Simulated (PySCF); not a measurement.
## What settings do to a single point of [Dy(CO3)]+

The sound run of [Dy(CO3)]+ (singlet in the valence; each metal's 4f electrons, 9 of them, lie in its core potential, out of spins and levels) uses PySCF 2.14.0, RKS PBE0, Dy lcecp-1-SVP with ECP55, O def2-SVP, C def2-SVP; non-relativistic Hamiltonian with scalar-relativistic core potentials where named; density fitting; no spin-orbit coupling, grid (50, 194), threshold 1e-8 Eh and 55 cycles, at the relaxed geometry:

```xyz
5

Dy    0.0000    0.0000   -0.3983
O     1.0996    0.0000    1.2778
O    -1.0996    0.0000    1.2778
C     0.0000    0.0000    2.1127
O     0.0000    0.0000    3.2856
```

There Dy1 has a Mulliken charge of 1.47 e and the dipole about the centre of mass is 10.49 D. Each run below changes one thing and starts from free metal ions and neutral atoms unless it says otherwise; with 55 cycles, smearing, a level shift and second-order steps follow where DIIS fails, and their cycles count. Energy shifts count from the sound run. On f atoms grids over 110 angular points are at least (60, 302).

| change | outcome | cycles | energy shift (eV) | largest force component (eV/Å) | charge on Dy1 (e) | dipole about the centre of mass (D) |
| --- | --- | --- | --- | --- | --- | --- |
| C4 put 0.5 Å from Dy1, limit 74 cycles | converged | 15 | 578.35 | 2892.68 | 4.28 | 5.22 |
| all coordinates × 1.12 | converged | 11 | 2.68 | 10.12 | 1.62 | 12.21 |
| start from the bare core Hamiltonian, limit 84 cycles | converged | 16 | 0.0000 | 0.00 | 1.47 | 10.49 |
| grid (30, 86) | converged | 10 | -0.0171 | 0.22 | 1.47 | 10.48 |

Q: How does the run with this change end: threshold 0.001?

A: outcome converged, cycles 7, energy shift (eV) 0.0001, largest force component (eV/Å) 0.06, charge on Dy1 (e) 1.48, dipole about the centre of mass (D) 10.52.

Unsound on purpose, so not properties of the compound: C4 put 0.5 Å from Dy1, limit 74 cycles.

Forces carry noise of the integration grid, about 0.01 to 0.03 eV/Å.

An lcecp potential fixes the number of 4f electrons, so in runs with it no electron can move into or out of that shell.

Timing: 7 timed runs behind this (inputs of 5 atoms) took 2.4 to 21 s of wall time each (median 3.3 s), on 2 threads of Arm Neoverse V1. The hosts were shared with other jobs.
